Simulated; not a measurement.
Basis sets compared for [W(C7H7)(CO)3]+ (C10H7O3W⁺). Total charge 1; singlet. Geometry r2SCAN-D4/def2-SVP. The program on 4 threads of Arm Neoverse V2 on a shared host; times are rough, and most runs start from earlier orbitals.

Cartesian coordinates in Å:
```
W 0.3332 -0.4403 0.3372
C -1.1762 1.3245 0.8321
C 0.0286 1.9181 0.4107
C 0.8163 1.5952 -0.7388
C 0.5642 0.6578 -1.7664
C -0.5082 -0.2716 -1.8398
C -1.6447 -0.4196 -0.9930
C -1.9156 0.2689 0.2078
H -1.5560 1.6546 1.8036
H 0.4667 2.6511 1.0944
H 1.7768 2.1165 -0.8052
H 1.3467 0.5489 -2.5223
H -0.4337 -1.0050 -2.6494
H -2.3219 -1.2418 -1.2407
H -2.7794 -0.0932 0.7742
C -0.1805 -1.3420 2.0921
O -0.4792 -1.8429 3.0767
C 2.1961 -0.2761 1.1443
O 3.2443 -0.1740 1.5925
C 0.9420 -2.2937 -0.2380
O 1.2804 -3.3354 -0.5718
```

In the def2 sets W takes a core potential; there is no spin–orbit coupling.

```csv
level,functions,energy (Eh),HOMO (eV),LUMO (eV),wall time
PBE-D4/def2-SVP,249,-676.8027,-9.98,-7.67,5.5 s
PBE0-D4/def2-SVP,249,-676.7454,-10.98,-6.94,11 s
```

Question: Estimate the rows for PBE-D4/def2-TZVP, PBE0-D4/def2-TZVP.

Answer: 
```tsv
level	functions	energy (Eh)	HOMO (eV)	LUMO (eV)	wall time
PBE-D4/def2-TZVP	485	-677.4995	-9.92	-7.65	14 s
PBE0-D4/def2-TZVP	485	-677.4443	-10.86	-6.88	27 s
```
